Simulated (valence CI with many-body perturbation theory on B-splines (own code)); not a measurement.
**E1 line list for No⁹⁵⁺**

Computed by configuration interaction combined with many-body perturbation theory (CI+MBPT): five valence electrons over a frozen Dirac-Fock core [He], radial functions for each j: 9 s, 9 p, 8 d, 6 f, 3 g, 1 h, with the one-electron correlation potential Σ1, the two-electron term Σ2, the three-electron term Σ3, Breit, model QED; selected CI, second order for the rest (own B-spline code, finite nucleus).

No measured spectrum was set against this ion. As an estimate, large intervals hold to a few tenths of a per cent, small ones and those within an open d or f shell to about a per cent. Among the levels kept, up to 1500 cm⁻¹ of a level comes from second order outside the variational space, and about a tenth of that is noise between levels of different J, which matters for small intervals.

Lines 1 to 50 of 262 in falling wavelength, among levels below 26206 eV, chosen from the strongest by gf and those to the six lowest levels. Wavelengths and rates use the calculated energies. Electric multipoles are in the length gauge, E1 and E2 with the static RPA response of the core. Weak lines are less certain than strong ones. Lines between different terms over intervals too small for the method are left out, as are lines whose strength nearly cancels. The highest levels of a list are the least certain.

Levels are named by their leading jj configuration (3d3/2^4 stands for four electrons in 3d with j = 3/2), which in mixed levels can hold well under half, so a name can repeat and another be missing. Letters in brackets count levels of one name in rising energy.

```
λ vac (nm)                               Upper                               Lower   A (s⁻¹)  log gf  Branch %
     11.63          (2s^2 2p1/2^2 4f7/2) J=7/2          (2s^2 2p1/2^2 4d5/2) J=5/2  1.46e+10   -0.63       0.0
     5.914          (2s^2 2p1/2^2 4f5/2) J=5/2          (2s^2 2p1/2^2 4d3/2) J=3/2  9.71e+10   -0.51       0.0
     5.214          (2s^2 2p1/2^2 4d5/2) J=5/2          (2s^2 2p1/2^2 4p3/2) J=3/2  2.51e+11   -0.21       0.0
     2.273  (2s^2 2p1/2 2p3/2 3d5/2) J=3/2 [b]  (2s^2 2p1/2 2p3/2 3p3/2) J=1/2 [b]  3.30e+11   -0.99       0.0
     2.261  (2s^2 2p1/2 2p3/2 3d5/2) J=3/2 [a]  (2s^2 2p1/2 2p3/2 3p3/2) J=3/2 [b]  2.33e+11   -1.15       0.0
     2.178  (2s^2 2p1/2 2p3/2 3d5/2) J=5/2 [b]  (2s^2 2p1/2 2p3/2 3p3/2) J=3/2 [b]  5.21e+11   -0.65       0.0
     2.178  (2s^2 2p1/2 2p3/2 3d5/2) J=7/2 [b]  (2s^2 2p1/2 2p3/2 3p3/2) J=5/2 [b]  5.97e+11   -0.47       0.0
     2.167          (2s 2p1/2^2 2p3/2^2) J=5/2          (2s^2 2p1/2 2p3/2^2) J=5/2  4.51e+10   -1.72       0.0
     2.167          (2s^2 2p1/2^2 3d5/2) J=5/2          (2s^2 2p1/2^2 3p3/2) J=3/2  8.18e+11   -0.46       0.0
     2.141      (2s^2 2p1/2 2p3/2 3d5/2) J=9/2      (2s^2 2p1/2 2p3/2 3p3/2) J=7/2  8.40e+11   -0.24      36.4
     2.136  (2s^2 2p1/2 2p3/2 3d5/2) J=7/2 [a]  (2s^2 2p1/2 2p3/2 3p3/2) J=5/2 [a]  9.01e+11   -0.31       0.7
     2.104          (2s 2p1/2^2 2p3/2^2) J=5/2          (2s^2 2p1/2 2p3/2^2) J=3/2  5.84e+10   -1.63       0.1
     2.092  (2s^2 2p1/2 2p3/2 3d5/2) J=5/2 [a]  (2s^2 2p1/2 2p3/2 3p3/2) J=3/2 [a]  5.86e+11   -0.64       0.0
     2.083  (2s^2 2p1/2 2p3/2 3d5/2) J=3/2 [a]  (2s^2 2p1/2 2p3/2 3p3/2) J=1/2 [a]  5.47e+11   -0.85       0.0
     2.012  (2s^2 2p1/2 2p3/2 3d5/2) J=7/2 [b]      (2s^2 2p1/2 2p3/2 3p3/2) J=7/2  2.11e+11   -0.99       0.0
     1.949  (2s^2 2p1/2 2p3/2 3d5/2) J=3/2 [b]  (2s^2 2p1/2 2p3/2 3p3/2) J=3/2 [a]  4.65e+11   -0.98       0.0
     1.908          (2s 2p1/2^2 2p3/2^2) J=1/2          (2s^2 2p1/2 2p3/2^2) J=1/2  1.44e+11   -1.80       0.0
     1.659          (2s 2p1/2^2 2p3/2^2) J=3/2          (2s^2 2p1/2 2p3/2^2) J=5/2  1.74e+11   -1.54       0.0
     1.622          (2s 2p1/2^2 2p3/2^2) J=3/2          (2s^2 2p1/2 2p3/2^2) J=3/2  4.81e+10   -2.12       0.0
     1.425          (2s^2 2p1/2^2 4d3/2) J=3/2          (2s^2 2p1/2^2 4p1/2) J=1/2  9.57e+12    0.07       1.2
     1.394          (2s^2 2p1/2^2 4p3/2) J=3/2             (2s^2 2p1/2^2 4s) J=1/2  1.15e+13    0.13       6.5
    0.6145  (2s 2p1/2^2 2p3/2 3p3/2) J=5/2 [a]     (2s 2p1/2^2 2p3/2 3s) J=3/2 [b]  1.94e+12   -1.18       0.2
    0.6014  (2s^2 2p1/2 2p3/2 3d3/2) J=5/2 [b]  (2s^2 2p1/2 2p3/2 3p1/2) J=3/2 [b]  1.80e+13   -0.23       0.2
    0.6009  (2s^2 2p1/2 2p3/2 3d5/2) J=5/2 [b]     (2s 2p1/2^2 2p3/2 3s) J=3/2 [b]  2.10e+12   -1.17       0.0
    0.6001  (2s^2 2p1/2 2p3/2 3d3/2) J=3/2 [b]  (2s^2 2p1/2 2p3/2 3p1/2) J=3/2 [b]  1.78e+13   -0.42       0.2
    0.5952  (2s^2 2p1/2 2p3/2 3d3/2) J=1/2 [b]  (2s^2 2p1/2 2p3/2 3p1/2) J=3/2 [b]  2.10e+13   -0.65       0.3
    0.5885  (2s 2p1/2^2 2p3/2 3d3/2) J=5/2 [a]  (2s 2p1/2^2 2p3/2 3p1/2) J=3/2 [a]  1.47e+13   -0.34       2.1
    0.5873  (2s 2p1/2^2 2p3/2 3d3/2) J=5/2 [a]      (2s 2p1/2^2 2p3/2 3p1/2) J=5/2  1.69e+13   -0.28       2.4
    0.5867  (2s 2p1/2^2 2p3/2 3d3/2) J=3/2 [b]  (2s 2p1/2^2 2p3/2 3p1/2) J=3/2 [b]  1.38e+13   -0.54       1.0
    0.5864  (2s 2p1/2^2 2p3/2 3d3/2) J=3/2 [b]      (2s 2p1/2^2 2p3/2 3p1/2) J=1/2  1.75e+13   -0.44       1.3
    0.5863          (2s^2 2p1/2^2 3d3/2) J=3/2          (2s^2 2p1/2^2 3p1/2) J=1/2  3.17e+13   -0.18       3.2
    0.5861  (2s^2 2p1/2 2p3/2 3d3/2) J=5/2 [a]      (2s^2 2p1/2 2p3/2 3p1/2) J=5/2  7.83e+12   -0.62       1.1
    0.5859  (2s 2p1/2^2 2p3/2 3p3/2) J=3/2 [a]     (2s 2p1/2^2 2p3/2 3s) J=3/2 [a]  3.36e+13   -0.16       3.7
    0.5855  (2s 2p1/2^2 2p3/2 3d3/2) J=5/2 [b]  (2s 2p1/2^2 2p3/2 3p1/2) J=3/2 [b]  3.21e+13    0.00       3.8
    0.5855  (2s 2p1/2^2 2p3/2 3d3/2) J=3/2 [a]  (2s 2p1/2^2 2p3/2 3p1/2) J=3/2 [a]  2.55e+13   -0.28       1.9
    0.5846      (2s 2p1/2^2 2p3/2 3d3/2) J=7/2      (2s 2p1/2^2 2p3/2 3p1/2) J=5/2  3.18e+13    0.12       9.2
    0.5843  (2s 2p1/2^2 2p3/2 3d3/2) J=3/2 [a]      (2s 2p1/2^2 2p3/2 3p1/2) J=5/2  6.65e+12   -0.87       0.5
    0.5839  (2s^2 2p1/2 2p3/2 3d3/2) J=5/2 [a]  (2s^2 2p1/2 2p3/2 3p1/2) J=3/2 [a]  2.39e+13   -0.13       3.4
    0.5836  (2s^2 2p1/2 2p3/2 3p3/2) J=1/2 [a]     (2s^2 2p1/2 2p3/2 3s) J=3/2 [b]  1.09e+13   -0.96      17.4
    0.5832  (2s^2 2p1/2 2p3/2 3d3/2) J=3/2 [a]  (2s^2 2p1/2 2p3/2 3p1/2) J=3/2 [a]  1.17e+13   -0.62       0.5
    0.5826  (2s^2 2p1/2 2p3/2 3p3/2) J=3/2 [a]     (2s^2 2p1/2 2p3/2 3s) J=3/2 [b]  2.58e+13   -0.28      40.0
    0.5822  (2s 2p1/2^2 2p3/2 3d3/2) J=1/2 [a]  (2s 2p1/2^2 2p3/2 3p1/2) J=3/2 [a]  3.29e+13   -0.48       4.9
    0.5821  (2s^2 2p1/2 2p3/2 3d3/2) J=3/2 [a]      (2s^2 2p1/2 2p3/2 3p1/2) J=1/2  1.79e+13   -0.44       0.8
    0.5821      (2s^2 2p1/2 2p3/2 3d3/2) J=7/2      (2s^2 2p1/2 2p3/2 3p1/2) J=5/2  3.22e+13    0.12      10.8
    0.5820  (2s 2p1/2^2 2p3/2 3p3/2) J=5/2 [b]     (2s 2p1/2^2 2p3/2 3s) J=3/2 [b]  3.96e+13    0.08       3.1
    0.5809  (2s 2p1/2^2 2p3/2 3d3/2) J=1/2 [b]      (2s 2p1/2^2 2p3/2 3p1/2) J=1/2  2.86e+13   -0.54       1.9
    0.5804  (2s^2 2p1/2 2p3/2 3p3/2) J=1/2 [a]         (2s^2 2p1/2 2p3/2 3s) J=1/2  2.86e+13   -0.54      45.8
    0.5793  (2s^2 2p1/2 2p3/2 3p3/2) J=3/2 [a]         (2s^2 2p1/2 2p3/2 3s) J=1/2  1.02e+13   -0.69      15.8
    0.5790  (2s^2 2p1/2 2p3/2 3p3/2) J=3/2 [a]         (2s^2 2p1/2 2p3/2 3s) J=5/2  5.67e+12   -0.94       8.8
    0.5786  (2s 2p1/2^2 2p3/2 3p3/2) J=5/2 [a]     (2s 2p1/2^2 2p3/2 3s) J=3/2 [a]  1.84e+13   -0.26       1.5
```

Q: How does gf follow from A for the line at 1.425 nm?

A: gf = 1.4992 × (2J+1)_upper × A / σ², with σ = 7017903 cm⁻¹ and 2J+1 = 4: gf = 1.17.

The run behind this took 2.4 min of wall time on one thread of Arm Neoverse V2. The host was shared, so the time is rough.
